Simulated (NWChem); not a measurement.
```csv
,SMILES,formula,geometry optimised at
A,[Ca]([Br])[F],CaBrF,PBE0/def2-SVP
B,[Sr]([Br])[F],SrBrF,PBE0/def2-SVP
C,F[Se]Br,SeBrF,PBE0/def2-SVP
D,[F][Ba][Br],BaBrF,PBE0/def2-SVP
```

Task: Rank by vertical ionisation energy (ΔSCF), lowest first, as NWChem gives it at PBE0/def2-SVP; def2 core potentials past Kr.

Result: D (9.18 eV), C (9.40 eV), B (9.64 eV), A (10.05 eV)
